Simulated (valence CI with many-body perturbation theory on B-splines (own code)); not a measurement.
Questions on Mt⁷⁶⁺

Computed by relativistic CI+MBPT: five valence electrons over a frozen Dirac-Fock core [Ar] 3d10, a basis of 9 s, 9 p, 8 d, 6 f, 3 g, 1 h functions for each j, with the one-electron correlation potential Σ1, the two-electron term Σ2, the three-electron term Σ3, Breit, model QED; selected CI, second order for the rest (own B-spline code, finite nucleus).

The last digits are not significant, and no measured levels were compared; by estimate large intervals hold to a few tenths of a per cent, small ones and those within an open d or f shell to about a per cent. Among the levels kept, up to 600 cm⁻¹ of a level comes from second order outside the variational space, and about a tenth of that is noise between levels of different J, which matters for small intervals.

Levels are named by their leading jj configuration (3d3/2^4 stands for four electrons in 3d with j = 3/2), which in mixed levels can hold well under half, so a name can repeat and another be missing.

Rates and lifetimes use the calculated energies. Strong lines usually hold to 10 to 20 %, long lifetimes can be off by a factor of two.

**Question.** What is the ground level?

**Answer.** (4s^2 4p1/2^2 4p3/2) J=3/2, composition 49 % 4s²4p³ ²P° + 28 % 4s²4p³ ²D° + 23 % 4s²4p³ ⁴S°, g = 1.326.

**Question.** Name the longest-lived excited levels whose lifetime is computed, and their main decay.

**Answer.** (4s^2 4p1/2 4p3/2 4d5/2) J=9/2 at 9994.8 × 10³ cm⁻¹ lives 852 ps, mostly by E2 to (4s^2 4p1/2^2 4d5/2) J=5/2; (4s^2 4p1/2 4p3/2^2) J=1/2 at 6591.5 × 10³ cm⁻¹ lives 328 ps, mostly by M1 to (4s^2 4p1/2^2 4p3/2) J=3/2; (4s^2 4p1/2 4p3/2^2) J=3/2 at 6425.2 × 10³ cm⁻¹ lives 224 ps, mostly by M1 to (4s^2 4p1/2^2 4p3/2) J=3/2.

**Question.** How well does LS coupling describe the low levels?

**Answer.** Among the lowest 20 levels the leading LS term, summed over configurations, holds 55 % on average. For single configurations the figures are 54 % in LS and 98 % in jj coupling. Terms mix most in the J = 5/2 level at 3619.4 × 10³ cm⁻¹, where the leading one holds 36 %.

**Question.** What is the ionisation energy?

**Answer.** 6128.7 eV; NIST lists 6130 ± 110 eV (theoretical).

**Question.** What are the static dipole polarisabilities of the lowest levels?

**Answer.** (4s^2 4p1/2^2 4p3/2) J=3/2 0.00360 (tensor 0.00012) bohr³, of which the core gives 0.000308.

**Question.** Where does the other parity begin?

**Answer.** At (4s^2 4p1/2^2 4d3/2) J=3/2, 2311.9 × 10³ cm⁻¹.

**Question.** Among levels below 12821 × 10³ cm⁻¹, which E1 lines absorb most strongly from the ground level?

**Answer.** to (4s^2 4p1/2 4p3/2 4d3/2) J=5/2 at 1.111 nm, f = 0.946; to (4s^2 4p1/2 4p3/2 4d3/2) J=3/2 at 1.106 nm, f = 0.935; to (4s 4p1/2^2 4p3/2^2) J=3/2 at 1.205 nm, f = 0.394.

Timing: the run behind this took 6.3 min of wall time on one thread of Intel Xeon Platinum 8375C (Ice Lake). The host was shared with other jobs.
